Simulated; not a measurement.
Reaction (redistribution): `C[O][Ga]([SH])[Cl]` + `C[O][Zr]([CH3])([OH])[Cl]` → `C[O][Ga]([SH])[O]C` + `[CH3][Zr]([OH])([Cl])[Cl]`

Program: an electronic-structure code. Geometries: PBE0-D4/def2-TZVP. ΔE: electronic, gas phase. CBS: MP2 limit from def2 TZ/QZ plus the TZ coupled-cluster correction, frozen cores. DFT in def2-TZVPP. Elements past krypton have def2 core potentials. For Ga, Zr outer-core shells are correlated without core-valence functions, which leaves a few kJ/mol of doubt a bond. Scalar relativity is left out up to krypton. One conformer a species, not always the lowest.

```
             level  ΔE (kJ/mol)
           ωB97X-V         49.2
            B2PLYP         49.6
    MP2/def2-TZVPP         46.9
SCS-MP2/def2-QZVPP         46.4
```

Question: What does CCSD(T)/CBS give? (Best estimate.)

Answer: The calculation gave: +46.3 kJ/mol. The listed levels differ from it by 2.9, 3.3, 0.6, 0.1 kJ/mol.

Largest T1 diagnostic among the species: 0.016.

In def2-TZVPP, CCSD(T) changes the Hartree–Fock value by −4.3 kJ/mol (the triples alone add −0.8 kJ/mol) and MP2 changes it by −4.6 kJ/mol.

CCSD(T)/CBS has its own doubt, a few kJ/mol and more with outer-core shells, so smaller differences from it don't rank the levels.

Wall-clock times of runs on species here: PBE0-D4/def2-TZVP vibrational analysis (2 runs), 1.7 to 2.7 min each. They ran on 4 threads of Arm Neoverse V2 or Intel Xeon Platinum 8581C. Shared hosts; development build.
